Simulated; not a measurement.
The tin ion Sn4+, 46 electrons, occupied as [Kr] 4d9.75 5d0.25 (fractional occupations, a model configuration).

All-electron calculation, scalar-relativistic Kohn-Sham, BLYP, spin-unpolarised, spherical densities, point nucleus. Program: a radial shooting solver on a logarithmic mesh with Libxc functionals.

Energy parts (hartree):
part                        energy
total                  -6173.99411
kinetic                 6446.62671
electron-nucleus      -14852.94325
Hartree                 2396.45168
exchange-correlation    -164.12925

Orbitals (lengths in bohr, moments of r in powers of bohr; r(90%) holds 90 % of the orbital's charge):
| orbital | occ. | eigenvalue (hartree) | <1/r> | <r^4> | r(90%) |
|---|---|---|---|---|---|
| 1s | 2 | -1068.114 | 53.09 | 3.405e-06 | 0.0522 |
| 2s | 2 | -162.6668 | 12.11 | 0.0005923 | 0.194 |
| 2p | 6 | -146.2106 | 11.65 | 0.0004260 | 0.178 |
| 3s | 2 | -32.72576 | 4.301 | 0.02647 | 0.499 |
| 3p | 6 | -27.34913 | 4.095 | 0.02801 | 0.507 |
| 3d | 10 | -19.06861 | 3.865 | 0.02548 | 0.496 |
| 4s | 2 | -6.56588 | 1.700 | 0.8437 | 1.18 |
| 4p | 6 | -4.93525 | 1.546 | 1.210 | 1.29 |
| 4d | 9.75 | -2.56360 | 1.247 | 3.067 | 1.64 |
| 5s | 0 | -1.75992 | 0.6415 | 30.18 | 2.89 |
| 5p | 0 | -1.38793 | 0.5551 | 52.43 | 3.33 |
| 5d | 0.25 | -0.89567 | 0.4210 | 164.1 | 4.43 |

The highest occupied level is 5d at -24.373 eV. The configuration is held as typed, so some empty levels lie below it. Summed over all electrons, <r^2> = 24.80 bohr^2, which gives a Langevin (diamagnetic) susceptibility term of -19.6 x 10^-6 cm^3/mol. The density falls to 0.001 e/bohr^3 at r = 3.15 bohr.

Cost: the calculation behind this needed 0.13 s of wall time on one thread (processor not recorded).
